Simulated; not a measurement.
All-electron atom: the curium ion Cm+ in [Xe] 4f14 5d10 5f7 6s1 6p6 7s2 7p1 (not the ground configuration).

Calculated with a radial shooting solver on a logarithmic mesh with Libxc functionals: Dirac Kohn-Sham, PBE, spin-unpolarised, spherical densities, finite nucleus; open shells fill j = l - 1/2 first; Fermi nuclear charge, rms radius 5.8153 fm.

Energy parts (eV):
part                       energy
total                  -852727.41
kinetic                1068226.15
electron-nucleus      -2221427.18
Hartree                 314556.73
exchange-correlation    -14083.11

Orbitals (lengths in bohr, moments of r in powers of bohr; <r^-3> diverges for s and p1/2):
| orbital | occ. | eigenvalue (eV) | <r> | <1/r> | <r^2> | <r^-3> |
|---|---|---|---|---|---|---|
| 1s1/2 | 2 | -128376.2 | 0.01281 | 132.4 | 0.0002319 | - |
| 2s1/2 | 2 | -24386.48 | 0.05290 | 33.81 | 0.003390 | - |
| 2p1/2 | 2 | -23580.91 | 0.04254 | 33.83 | 0.002309 | - |
| 2p3/2 | 4 | -18841.83 | 0.05333 | 23.94 | 0.003469 | 41300 |
| 3s1/2 | 2 | -6252.906 | 0.1380 | 12.25 | 0.02196 | - |
| 3p1/2 | 2 | -5878.692 | 0.1292 | 12.17 | 0.01961 | - |
| 3p3/2 | 4 | -4774.596 | 0.1486 | 9.547 | 0.02568 | 10440 |
| 3d3/2 | 4 | -4179.387 | 0.1278 | 9.451 | 0.01916 | 1866 |
| 3d5/2 | 6 | -3960.898 | 0.1334 | 8.946 | 0.02076 | 1399 |
| 4s1/2 | 2 | -1645.379 | 0.2987 | 5.255 | 0.1009 | - |
| 4p1/2 | 2 | -1473.098 | 0.2961 | 5.149 | 0.09998 | - |
| 4p3/2 | 4 | -1179.079 | 0.3337 | 4.251 | 0.1265 | 2820 |
| 4d3/2 | 4 | -904.5537 | 0.3287 | 4.075 | 0.1244 | 477.5 |
| 4d5/2 | 6 | -851.2677 | 0.3397 | 3.898 | 0.1327 | 347.8 |
| 4f5/2 | 6 | -489.8137 | 0.3250 | 3.647 | 0.1232 | 88.19 |
| 4f7/2 | 8 | -475.4280 | 0.3303 | 3.580 | 0.1271 | 82.06 |
| 5s1/2 | 2 | -385.3874 | 0.6143 | 2.363 | 0.4220 | - |
| 5p1/2 | 2 | -316.0851 | 0.6354 | 2.252 | 0.4534 | - |
| 5p3/2 | 4 | -242.9470 | 0.7149 | 1.914 | 0.5736 | 698.3 |
| 5d3/2 | 4 | -140.9600 | 0.7894 | 1.695 | 0.7073 | 99.90 |
| 5d5/2 | 6 | -130.0250 | 0.8168 | 1.627 | 0.7572 | 71.60 |
| 5f5/2 | 6 | -20.9297 | 1.168 | 1.132 | 1.643 | 9.432 |
| 5f7/2 | 1 | -19.4675 | 1.198 | 1.103 | 1.733 | 8.556 |
| 6s1/2 | 1 | -68.9560 | 1.335 | 1.006 | 1.989 | - |
| 6p1/2 | 2 | -48.0156 | 1.475 | 0.9000 | 2.438 | - |
| 6p3/2 | 4 | -35.4433 | 1.702 | 0.7598 | 3.252 | 114.9 |
| 7s1/2 | 2 | -12.3643 | 3.286 | 0.3845 | 12.05 | - |
| 7p1/2 | 1 | -8.1414 | 3.931 | 0.3187 | 17.30 | - |
| 7p3/2 | 0 | -6.6431 | 4.487 | 0.2776 | 22.52 | 14.14 |

The highest occupied level is 7p1/2 at -8.141 eV. The electron density at the nucleus is 8.669e+06 e/bohr^3. The density falls to 0.001 e/bohr^3 at r = 5.09 bohr.

Run on one thread of a shared host, so times are rough (Arm Neoverse V2): 0.21 s of CPU time, 0.21 s wall, 16 iterations on 2398 mesh points.
